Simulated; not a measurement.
Harmonic frequencies (cm⁻¹) at PBE0-D4/def2-TZVP from the program: 117, 153, 163, 165, 246, 256, 430, 501, 572, 585, 682, 1144, 1167, 1398, 1405, 3044, 3159, 3163.

(1) Which molecule is it?
A. `[CH3][V](=[O])([Cl])[Cl]`
B. `[CH3][V](=[O])([OH])[F]`
C. `[NH]=[V]([NH2])([Cl])[Cl]`
D. `[NH2][V](=[O])([Cl])[Cl]`

## Answers

(1) A.

Wall-clock times of runs on species here: PBE0-D4/def2-TZVP vibrational analysis (4 runs), 82 s to 3.3 min each. They ran on 4 threads of Arm Neoverse V1 (where recorded). Some shared hosts; development build.
